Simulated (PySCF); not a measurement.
Computed data (PySCF): geometry: GFN2-xTB, PBE0/pcSseg-1 with gauge-including orbitals. No solvent model, one averaged value for each set of equivalent atoms, relativity neglected, one conformer.

δ = σ(ref) − σ, references computed at the same level: TMS for 1H (31.72 ppm), 13C (186.93 ppm). Shifts are as computed. Against solution values, carbons near 30 ppm lie about +3 ppm off and those near 130 ppm about +5 ppm; carbons on Cl a further +6 ppm. Of 1211 compounds with measured shifts, 218 miss one by over three times the rms of a fit or turn the order of signals round; such compounds aren't used in these exercises. Carbons bonded to Cl come out too deshielded. OH and NH positions are gas-phase values without hydrogen bonding to other molecules.

(1) Order these molecules by the shift of their most shielded carbon, lowest δ first.
A. C=C/C=C/C(=C)OC
B. C[C@@H]1C[C@@H]1C(=O)Cl
C. C=C/C=C\C=C\CO
D. CC(=O)c1ccc(F)cc1

(2) Order these molecules by the shift of their most deshielded carbon, lowest δ first.
A. C=C/C=C/C(=C)OC
B. C=C/C=C\C=C\CO
C. CC(=O)c1ccc(F)cc1

(3) How many 13C and 1H signals does each give (equivalence by symmetry and fast rotation, but not about amide C–N or C=N bonds)? `C[C@@H]1C[C@@H]1C(=O)Cl`, `CC(=O)c1ccc(F)cc1`, `C=C/C=C/C(=C)OC`, `C=C/C=C\C=C\CO`

## Answers

(1) B (13.5 ppm, methyl carbon), D (28.4 ppm, methyl carbon α to a carbonyl), A (56.0 ppm, methyl carbon bonded to O), C (68.4 ppm, allylic sp3 CH2 bonded to O).

(2) B (145.7 ppm, alkene CH), A (168.1 ppm, alkene carbon bearing oxygen), C (198.3 ppm, ketone carbonyl carbon).

(3) C[C@@H]1C[C@@H]1C(=O)Cl: 5 C, 5 H; CC(=O)c1ccc(F)cc1: 6 C, 3 H; C=C/C=C/C(=C)OC: 7 C, 8 H; C=C/C=C\C=C\CO: 7 C, 9 H.

Cost: 4 timed runs behind this (PBE0/pcSseg-1 NMR shielding; inputs of 14 to 18 atoms) took 24 to 35 s of wall time each, on one thread of Arm Neoverse V1 or Arm Neoverse V2 (where recorded). Some hosts were shared with other jobs.
